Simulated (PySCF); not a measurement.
By single points with B3LYP-D3(BJ)/def2-TZVP this is an excited spin state. This state lies 2.04 eV above the relaxed state of multiplicity 1.

B3LYP has the VWN-RPA correlation part, as in Gaussian. 

# B2H8N4 (charge 0, multiplicity 3)

These are B3LYP-D3(BJ)/def2-TZVP // PBE0-D3(BJ)/def2-TZVP (PySCF) values and carry that method's errors.

* **highest occupied spin orbital**: -2.53 eV
* **dipole moment**: 5.61 D
* **total energy**: -273.5662 Ha
* **cost**: very roughly 8 core-minutes

Bond lengths (Å): N1–B2 1.330, N1–N8 1.274, B2–H3 1.201, B2–N4 1.605, N4–H5 1.021, N4–H6 1.018, N4–H7 1.017, N8–B9 1.468, B9–H10 1.206, B9–N11 1.627, N11–H12 1.027, N11–H13 1.016, N11–H14 1.015. Angles (°): B2–N1–N8 145.1, N1–B2–H3 135.0, N1–B2–N4 111.0, H3–B2–N4 114.0, B2–N4–H5 103.5, B2–N4–H6 114.1, B2–N4–H7 113.3, H5–N4–H6 109.2, H5–N4–H7 108.8, H6–N4–H7 107.8, N1–N8–B9 123.9, N8–B9–H10 119.2, N8–B9–N11 106.7, H10–B9–N11 109.1, B9–N11–H12 112.4, B9–N11–H13 111.0, B9–N11–H14 108.4, H12–N11–H13 109.1, H12–N11–H14 107.4, H13–N11–H14 108.4.
Charge 0, spin multiplicity 3.
